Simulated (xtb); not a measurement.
F₅Ta, charge -1, doublet, geometry from GFN2-xTB (such geometries of metal compounds can be far from the true shape) (the multiplicity is a formal guess); GFN2-xTB run with xtb.

Starting point, a job that works:

xtb was given this input:
```
$ xtb mol.xyz --gfn 2 --chrg -1 --uhf 1 --json

# file mol.xyz
6

Ta     0.10902516     0.10965860    -0.04466820
F      1.39161117    -0.54933151     1.12738172
F     -1.04548444     0.89746921    -1.26919170
F     -0.44256840     1.32391145     1.24929098
F      0.78869512    -0.97577374    -1.39110096
F     -1.57656866    -1.58572848     0.64592866
```

It converges to -26.20612 Eh.

Edit:
```diff
-$ xtb mol.xyz --gfn 2 --chrg -1 --uhf 1 --json
+$ xtb mol.xyz --gfn 3 --chrg -1 --uhf 1 --json
```

### Question
What happens when this is run?

### Answer
--gfn 3 names no method. The program accepts it and gives the same energy as the correct input, -26.20612 Eh, so here the slip does no harm.

Edit:
```diff
 6
-
```

### Question
What happens when this is run?

### Answer
The XYZ file lacks its comment line. The program stops before any SCF cycle: `-1- Error: Atom number missmatch in xyz file`.

Edit:
```diff
-$ xtb mol.xyz --gfn 2 --chrg -1 --uhf 1 --json
+$ xtb mol.xyz --gfn 2 --chrg -1 --uhf 1 --solvent --json
```

### Question
What happens when this is run?

### Answer
An option is misspelt. The program ignores the option; the run is otherwise unchanged.

Edit:
```diff
-$ xtb mol.xyz --gfn 2 --chrg -1 --uhf 1 --json
+$ xtb mol.xyz --gfn 2 --chrg -1 --uhf 2 --json
```

### Question
What does the program do after this edit?

### Answer
--uhf was given the multiplicity, not the number of unpaired electrons. The program accepts it and gives the same energy as the correct input, -26.20612 Eh, so here the slip does no harm.
